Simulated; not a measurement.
Np2+, configuration [Xe] 4f14 5d10 5f5 6s1 6p6 6d1 (not the ground configuration).

Calculated with a radial shooting solver on a logarithmic mesh with Libxc functionals: Dirac Kohn-Sham, PBEsol, spin-unpolarised, spherical densities, point nucleus; open shells fill j = l - 1/2 first.

Energy parts (eV):
| part | energy |
|---|---|
| total | -785595.43 |
| kinetic | 969990.47 |
| electron-nucleus | -2033845.22 |
| Hartree | 291348.54 |
| exchange-correlation | -13089.23 |

Orbitals (lengths in bohr, moments of r in powers of bohr; <r^-3> diverges for s and p1/2; r(max) is where P^2 peaks; r(90%) holds 90 % of the orbital's charge):
orbital  occ.  eigenvalue (eV)    r(max)  <r^-3>       <r^4>  r(90%)  small-component weight
1s1/2       2        -118914.0  0.007953       -   1.844e-07  0.0249                1.31e-01
2s1/2       2        -22309.53   0.04772       -  0.00002491  0.0880                3.09e-02
2p1/2       2        -21515.40   0.03397       -  0.00001422  0.0762                3.10e-02
2p3/2       4        -17475.20   0.04304   36740  0.00002736  0.0899                2.61e-02
3s1/2       2        -5660.495    0.1348       -   0.0008862   0.214                1.06e-02
3p1/2       2        -5300.643    0.1247       -   0.0007509   0.206                1.06e-02
3p3/2       4        -4367.063    0.1427    9153    0.001209   0.232                9.12e-03
3d3/2       4        -3801.684    0.1096    1631   0.0007630   0.207                9.02e-03
3d5/2       6        -3613.479    0.1144    1247   0.0008740   0.214                8.66e-03
4s1/2       2        -1460.864    0.2999       -     0.01790   0.450                3.87e-03
4p1/2       2        -1298.493    0.2958       -     0.01820   0.453                3.77e-03
4p3/2       4        -1053.677    0.3306    2428     0.02805   0.505                3.21e-03
4d3/2       4        -796.4333    0.3182   406.9     0.02925   0.512                3.00e-03
4d5/2       6        -751.5858    0.3282   302.7     0.03294   0.527                2.86e-03
4f5/2       6        -413.2057    0.2783   75.18     0.03452   0.534                2.52e-03
4f7/2       8        -401.4097    0.2827   70.27     0.03657   0.542                2.47e-03
5s1/2       2        -336.2016    0.6214       -      0.3198   0.923                1.26e-03
5p1/2       2        -272.7211    0.6389       -      0.3835   0.967                1.16e-03
5p3/2       4        -213.9755    0.7113   580.0      0.5978    1.08                9.65e-04
5d3/2       4        -121.4176    0.7672   80.46       1.011    1.23                7.69e-04
5d5/2       6        -112.7139    0.7909   58.93       1.156    1.28                7.26e-04
6s1/2       1         -62.6852     1.322       -       7.741    2.05                3.05e-04
6p1/2       2         -44.3190     1.443       -       12.50    2.31                2.43e-04
6p3/2       4         -34.7320     1.640   90.75       21.52    2.65                1.85e-04
5f5/2       5         -17.3693     1.018   6.428       12.00    2.24                3.23e-04
5f7/2       0         -16.4194     1.038   5.820       13.74    2.32                3.07e-04
6d3/2       1         -14.7049     2.196   6.849       103.2    3.95                8.70e-05
6d5/2       0         -13.9791     2.287   4.886       120.8    4.11                8.01e-05

The highest occupied level is 6d3/2 at -14.705 eV. The configuration is held as typed, so some empty levels lie below it. The density falls to 0.001 e/bohr^3 at r = 4.01 bohr. Summed over all electrons, <r^2> = 61.09 bohr^2, which gives a Langevin (diamagnetic) susceptibility term of -48.4 x 10^-6 cm^3/mol.

Cost: the calculation behind this took 0.31 s on one thread (processor not recorded).
